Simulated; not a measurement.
The numbers below are computed, except where a source is named.
Ionisation ladder of tellurium, from Te XXXIV to Te LII (ions without a valid solution omitted). Each ion is in the ground configuration listed by NIST, and IE = E(next ion) - E(this ion), with E = 0 for the bare nucleus. Code: a radial shooting solver on a logarithmic mesh with Libxc functionals. Model: scalar-relativistic Kohn-Sham, SCAN, spin-polarised, spherical densities, finite nucleus; open shells are filled with parallel spins first (spin-orbit coupling, left out, can overturn this in heavy ions); meta-GGA in the generalised Kohn-Sham scheme; Fermi nuclear charge, rms radius 4.7423 fm.

species    configuration  E (hartree)  IE, Delta-SCF (eV)  IE, NIST (eV)    kind  error (eV)
Te XXXIV        [Ar] 3d1  -5986.89834              2057.4           2066  theory        -8.6
Te XXXV             [Ar]  -5911.29136              2335.4           2309  theory       +26.4
Te XXXVI    [Ne] 3s2 3p5  -5825.46629              2410.2           2386  theory       +24.2
Te XXXVII   [Ne] 3s2 3p4  -5736.89334              2483.2           2472  theory       +11.2
Te XL       [Ne] 3s2 3p1  -5452.48350              2742.2           2788  theory       -45.8
Te XLIII            [Ne]  -5131.16578              7131.6           7022  theory      +109.6
Te XLIV     [He] 2s2 2p5  -4869.08558              7342.0           7243  theory       +99.0
Te XLV      [He] 2s2 2p4  -4599.27121              7546.4           7485  theory       +61.4
Te XLVI     [He] 2s2 2p3  -4321.94488              7854.7           7714  theory      +140.7
Te XLVII    [He] 2s2 2p2  -4033.28875              8074.4           8240  theory      -165.6
Te LI               [He]  -2774.88867               37289        37196.5  theory       +92.1
Te LII               1s1  -1404.55549               38220        38177.7  theory       +42.2

Reference values: NIST Atomic Spectra Database (exp. = measured, semi-emp. = semi-empirical, theory = theoretical value adopted there). The ionisation energy per charge of the ion left behind rises most, in proportion, at Te LI ([He]), from 171.80 to 731.15 eV. Open shells are spherical and high-spin; term and fine-structure splittings are not resolved. Spin-orbit splitting is averaged out at the scalar-relativistic level.

Time and hardware: 15 timed runs behind this needed 0.03 to 0.12 s of wall time each (median 0.09 s), on one thread (processor not recorded).
